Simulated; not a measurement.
Consider the formal hydrolysis of a Mo–O bond: `C[O][Mo]([OH])([F])([F])([F])[Cl]` + H₂O → `[OH][Mo]([OH])([F])([F])([F])[Cl]` + CH₃OH.

Computed with an electronic-structure code on PBE0-D4/def2-TZVP structures; ΔE is electronic, products minus reactants. CCSD(T)/CBS is the MP2 limit (def2-TZVPP, def2-QZVPP) plus CCSD(T) − MP2 in def2-TZVPP, frozen cores. This one scheme is used for every species. DFT in def2-TZVPP. def2 core potentials past Kr. For Mo outer-core shells are correlated without core-valence functions, which leaves a few kJ/mol of doubt a bond. Each species was taken in one conformer, which may not be the lowest.

```
                            species  PBE0-D4 energy (Eh)
`C[O][Mo]([OH])([F])([F])([F])[Cl]`          -1018.68697
                                H₂O            -76.38097
`[OH][Mo]([OH])([F])([F])([F])[Cl]`           -979.40903
                              CH₃OH           -115.64111
```

Work out ΔE.

ΔE = (-979.40903) + (-115.64111) − (-1018.68697) − (-76.38097) = 0.01780 Eh = +0.48 eV. CCSD(T)/CBS gives +0.60 eV.

Largest T1 diagnostic among the species: 0.025, so the coupled-cluster value is less sure than usual.

In def2-TZVPP, CCSD(T) changes the Hartree–Fock value by +0.21 eV (the triples alone add +0.05 eV) and MP2 changes it by +0.33 eV. The D4 term adds +0.09 eV with B3LYP and +0.05 eV with PBE0; it sums over pairs of atoms, weighted by their polarisabilities, and B3LYP, whose exchange is more repulsive, gets the larger term.

B3LYP here is the variant with VWN-RPA as its local correlation; programs differ in this.

Wall times of runs on species here (3 to 12 atoms): PBE0-D4/def2-TZVPP single point (4 runs), 0.2 to 11 s each on 2 threads, plus one NVIDIA H100 GPU for 2 of the runs; PBE0-D4/def2-TZVP relaxation (4 runs), 0.8 s to 4.3 min each on 2 threads, plus one NVIDIA H100 GPU for 2 of the runs. The processor was AMD EPYC 7R13 (where recorded). Some hosts and some GPUs were shared, and the program was a development build.
